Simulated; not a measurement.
The numbers below are computed, except where a source is named.
All-electron atom: the tantalum ion Ta2+ in [Xe] 4f14 5d3. Code: a radial shooting solver on a logarithmic mesh with Libxc functionals. Model: scalar-relativistic Kohn-Sham, PBE, spin-unpolarised, spherical densities, point nucleus.

Local quantities along the radius. ELF = 1/(1 + alpha^2) is the electron localisation function; alpha = (tau - tau_W)/tau_unif compares the Pauli kinetic energy density with that of the uniform gas; s = |grad rho|/(2 (3 pi^2)^(1/3) rho^(4/3)) is the reduced gradient. tau is taken from the large components.

| r (bohr) | ELF | alpha | s |
|---|---|---|---|
| 0.0009396 | 0.999 | 0.02304 | 0.9142 |
| 0.001273 | 0.999 | 0.02443 | 0.7856 |
| 0.00174 | 0.999 | 0.02690 | 0.6918 |
| 0.002358 | 0.999 | 0.03093 | 0.6305 |
| 0.003221 | 0.999 | 0.03786 | 0.5933 |
| 0.0044 | 0.998 | 0.05008 | 0.5795 |
| 0.005964 | 0.995 | 0.07234 | 0.5878 |
| 0.008147 | 0.986 | 0.1193 | 0.6193 |
| 0.01104 | 0.952 | 0.2241 | 0.6705 |
| 0.01508 | 0.807 | 0.4891 | 0.7224 |
| 0.02061 | 0.477 | 1.048 | 0.6850 |
| 0.02793 | 0.331 | 1.421 | 0.4641 |
| 0.03816 | 0.520 | 0.9601 | 0.2848 |
| 0.05171 | 0.730 | 0.6075 | 0.3349 |
| 0.07065 | 0.652 | 0.7310 | 0.4662 |
| 0.09651 | 0.358 | 1.339 | 0.4052 |
| 0.1308 | 0.509 | 0.9825 | 0.2114 |
| 0.1787 | 0.726 | 0.6140 | 0.3581 |
| 0.2422 | 0.418 | 1.181 | 0.5344 |
| 0.3309 | 0.364 | 1.323 | 0.1804 |
| 0.452 | 0.709 | 0.6407 | 0.2812 |
| 0.6126 | 0.570 | 0.8683 | 0.5251 |
| 0.8369 | 0.338 | 1.401 | 0.5498 |
| 1.134 | 0.529 | 0.9438 | 0.5259 |
| 1.549 | 0.543 | 0.9175 | 0.8131 |
| 2.117 | 0.226 | 1.851 | 1.276 |
| 2.869 | 0.060 | 3.951 | 1.937 |
| 3.919 | 0.013 | 8.852 | 3.737 |
| 5.312 | 0.001 | 32.24 | 10.06 |
| 7.257 | 0.000 | 280.3 | 41.90 |

On this mesh the ELF has minima near r = 0.028, 0.097, 0.28, 0.84 bohr, which separate the shells, and maxima near 0.061 (0.73), 0.18 (0.73), 0.45 (0.71), 1.3 (0.59).

Self-consistent cycle (total energy in hartree, residual of the potential): 1: -15581.55316, 2e+01; 2: -15600.17077, 6e+00; 3: -15603.54962, 1e+00; 4: -15603.34420, 2e+00; 5: -15603.67639, 3e-01; 6: -15603.69508, 1e-01; 7: -15603.69680, 8e-02; 8: -15603.69796, 8e-03; 9: -15603.69797, 2e-04; 10: -15603.69797, 1e-04; 11: -15603.69797, 1e-05; 12: -15603.69797, 6e-06; 13: -15603.69797, 4e-08; 14: -15603.69797, 2e-08; 15: -15603.69797, 1e-09.

Run time: the calculation behind this took 0.23 s of wall time on one thread (processor not recorded).
